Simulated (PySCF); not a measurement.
**Cf⁹⁶⁺ (californium, charge +96): Hartree-Fock from Schrödinger to Dirac-Coulomb-Breit**

Occupied: 1s1/2. Hartree-Fock calculated with PySCF 2.14 in an even-tempered Gaussian basis (18 s from 35 bohr⁻², ratio 2.3; 16 p from 41 bohr⁻², ratio 2.3), Gaussian nucleus throughout. NR is non-relativistic, sf-X2C the spin-free one-electron X2C Hamiltonian, X2C adds the bare one-electron spin-orbit term, X2C-SNSO screens it by Boettger's factors, DC is four-component Dirac-Coulomb, and the Gaunt and Breit terms are added at first order (total energies over the DC spinors, levels after relaxing the spinors in that mean field). QED terms are absent. Levels marked empty are virtual spinors of this ion.

```json
{"Hamiltonian": "NR", "E (hartree)": "-9541.3969"}
{"Hamiltonian": "sf-X2C", "E (hartree)": "-11192.1120"}
{"Hamiltonian": "X2C", "E (hartree)": "-11192.1120"}
{"Hamiltonian": "X2C-SNSO", "E (hartree)": "-11192.1120"}
{"Hamiltonian": "DC", "E (hartree)": "-11200.7076"}
{"Hamiltonian": "DC+Gaunt", "E (hartree)": "-11185.6308"}
{"Hamiltonian": "DC+Breit", "E (hartree)": "-11185.6308"}
```

```json
{"level (eV)": "1s1/2", "NR": "-128987.1", "sf-X2C": "-151096.5", "X2C": "-151096.5", "X2C-SNSO": "-151096.5", "DC": "-151328.9", "DC+Gaunt": "-150921.1", "DC+Breit": "-150921.1"}
{"level (eV)": "2s1/2 (empty)", "NR": "-31610.5", "sf-X2C": "-38516.8", "X2C": "-38516.8", "X2C-SNSO": "-38516.8", "DC": "-38549.1", "DC+Gaunt": "-38499.4", "DC+Breit": "-38505.7"}
{"level (eV)": "2p1/2 (empty)", "NR": "-31427.5", "sf-X2C": "-33861.6", "X2C": "-38297.8", "X2C-SNSO": "-38234.6", "DC": "-38232.3", "DC+Gaunt": "-38130.0", "DC+Breit": "-38142.1"}
{"level (eV)": "2p3/2 (empty)", "NR": "-31427.5", "sf-X2C": "-33861.6", "X2C": "-32413.1", "X2C-SNSO": "-32426.3", "DC": "-32441.2", "DC+Gaunt": "-32398.9", "DC+Breit": "-32411.1"}
{"level (eV)": "3s1/2 (empty)", "NR": "-14002.6", "sf-X2C": "-16366.2", "X2C": "-16366.2", "X2C-SNSO": "-16366.2", "DC": "-16375.4", "DC+Gaunt": "-16361.8", "DC+Breit": "-16363.7"}
```

**Question.** How large are the two-electron picture-change error of X2C and the Breit correction in the total energy?

**Answer.** X2C-1e lies 8.5956 hartree above Dirac-Coulomb; Gaunt adds 15.0768 and the full Breit term 15.0768 hartree.

```
interval (eV)   X2C  X2C-SNSO    DC  DC+Gaunt  DC+Breit
2p3/2 − 2p1/2  5885      5808  5791      5731      5731
```

Weight of the small component: 1s1/2 0.149, 2s1/2 0.0377, 2p1/2 0.0377, 2p3/2 0.0319, 3s1/2 0.0160.

Koopmans' value for the highest occupied level at DC+Breit: 150921.1 eV, against an ionisation energy of 150593 ± 5 eV (theoretical estimate listed by NIST; NIST Atomic Spectra Database, ionization energies); the former lacks relaxation, correlation, QED and recoil.

The whole ladder took 130 s of wall time on 1 thread of Intel(R) Xeon(R) Platinum 8375C CPU @ 2.90GHz (shared host), launched as `OMP_NUM_THREADS=1 python relrun2.py TASK.json OUT` (a driver that calls PySCF for each Hamiltonian).
